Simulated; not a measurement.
Born–Oppenheimer molecular dynamics of ClH5Sn (7 atoms, charge 0, multiplicity 1). It starts at the highest image of a converged band. Of that band: A vibrational analysis at the climbing image gives 2 clearly imaginary modes (958i, 132i cm⁻¹): a point of higher order. A lower path may pass nearby, or the ends, which weren't checked, may share the extra mode.

Theory: RKS PBE-D4/def2-mTZVP.

```json
{
 "ensemble": "NVE (velocity Verlet)",
 "time step": "0.5 fs",
 "steps asked": "200",
 "starting velocities drawn for": "100 K",
 "seed": "11455"
}
```

Frames 2.5 fs apart, positions in Å.

Velocities at 0 fs (Å/ps):

```
Sn 0.28 -0.02 -0.43
Cl -0.10 0.07 2.28
H -10.49 7.32 -16.55
H -5.66 -9.49 -0.10
H -13.46 -2.18 -14.27
H 3.01 6.50 -1.17
H -3.39 -2.25 1.97
```

```xyz
7
Properties=species:S:1:pos:R:3 time_fs=0 energy_less_start_eV=0.000 T=100
Sn -0.242 0.000 -0.208
Cl 0.003 0.000 2.708
H 1.462 0.000 0.003
H -0.786 1.458 -0.944
H -0.786 -1.458 -0.944
H -1.867 0.000 0.947
H -1.341 0.000 1.756
7
Properties=species:S:1:pos:R:3 time_fs=2.5 energy_less_start_eV=0.014 T=78
Sn -0.241 0.000 -0.209
Cl 0.002 0.000 2.713
H 1.440 0.018 -0.037
H -0.801 1.436 -0.945
H -0.818 -1.461 -0.978
H -1.859 0.016 0.945
H -1.349 -0.005 1.761
7
Properties=species:S:1:pos:R:3 time_fs=5 energy_less_start_eV=0.029 T=55
Sn -0.241 0.000 -0.210
Cl 0.002 0.000 2.719
H 1.438 0.034 -0.072
H -0.818 1.425 -0.950
H -0.842 -1.449 -1.002
H -1.854 0.029 0.945
H -1.354 -0.008 1.764
7
Properties=species:S:1:pos:R:3 time_fs=7.5 energy_less_start_eV=0.025 T=61
Sn -0.240 -0.001 -0.211
Cl 0.002 0.000 2.724
H 1.460 0.046 -0.100
H -0.839 1.426 -0.959
H -0.855 -1.421 -1.011
H -1.851 0.037 0.949
H -1.356 -0.007 1.765
7
Properties=species:S:1:pos:R:3 time_fs=10 energy_less_start_eV=0.032 T=50
Sn -0.240 -0.001 -0.213
Cl 0.002 0.000 2.730
H 1.491 0.055 -0.120
H -0.859 1.434 -0.968
H -0.859 -1.387 -1.008
H -1.853 0.040 0.957
H -1.355 -0.002 1.762
7
Properties=species:S:1:pos:R:3 time_fs=12.5 energy_less_start_eV=0.050 T=23
Sn -0.240 -0.002 -0.214
Cl 0.002 0.000 2.735
H 1.509 0.059 -0.135
H -0.872 1.440 -0.970
H -0.860 -1.364 -1.001
H -1.859 0.037 0.968
H -1.352 0.007 1.758
7
Properties=species:S:1:pos:R:3 time_fs=15 energy_less_start_eV=0.045 T=31
Sn -0.240 -0.002 -0.216
Cl 0.002 0.000 2.739
H 1.502 0.059 -0.143
H -0.875 1.438 -0.961
H -0.864 -1.369 -0.998
H -1.870 0.031 0.977
H -1.351 0.018 1.752
7
Properties=species:S:1:pos:R:3 time_fs=17.5 energy_less_start_eV=0.029 T=55
Sn -0.240 -0.001 -0.217
Cl 0.002 0.000 2.743
H 1.476 0.055 -0.144
H -0.870 1.431 -0.943
H -0.870 -1.397 -0.997
H -1.884 0.023 0.984
H -1.355 0.030 1.746
7
Properties=species:S:1:pos:R:3 time_fs=20 energy_less_start_eV=0.032 T=50
Sn -0.240 -0.001 -0.218
Cl 0.003 0.000 2.747
H 1.448 0.046 -0.139
H -0.862 1.427 -0.921
H -0.873 -1.433 -0.989
H -1.899 0.013 0.989
H -1.367 0.040 1.738
7
Properties=species:S:1:pos:R:3 time_fs=22.5 energy_less_start_eV=0.029 T=55
Sn -0.240 0.000 -0.220
Cl 0.004 0.000 2.750
H 1.442 0.034 -0.126
H -0.857 1.433 -0.899
H -0.867 -1.459 -0.968
H -1.914 0.005 0.992
H -1.391 0.045 1.727
7
Properties=species:S:1:pos:R:3 time_fs=25 energy_less_start_eV=-0.001 T=101
Sn -0.240 0.000 -0.221
Cl 0.005 0.000 2.752
H 1.461 0.018 -0.107
H -0.857 1.452 -0.880
H -0.852 -1.466 -0.931
H -1.933 0.000 0.995
H -1.429 0.044 1.712
7
Properties=species:S:1:pos:R:3 time_fs=27.5 energy_less_start_eV=-0.028 T=144
Sn -0.240 0.000 -0.222
Cl 0.007 0.000 2.754
H 1.490 0.002 -0.088
H -0.861 1.477 -0.862
H -0.833 -1.462 -0.883
H -1.963 -0.003 0.996
H -1.482 0.038 1.693
```

Of the whole run (100 fs, mean temperature of the second half 2092 K): The conserved energy stayed within 0.038 meV per atom of its start (net change -0.0066 meV per atom), so the integration is sound. The kinetic energy rose, since the run started high on the potential surface and went downhill. It ends in pieces (ClH3Sn + H2), so much of that is their flight and rotation, not heat. A run of 0.1 ps of so small a system gives no equilibrium averages. The orbitals stay closed-shell, which can raise the energy where a bond breaks towards radicals; this wasn't checked here.

Time of the run: 5.2 min on 1 thread of AMD EPYC 7R43 64-Core Processor (Zen 3) (shared host), peak memory 0.14 GiB.
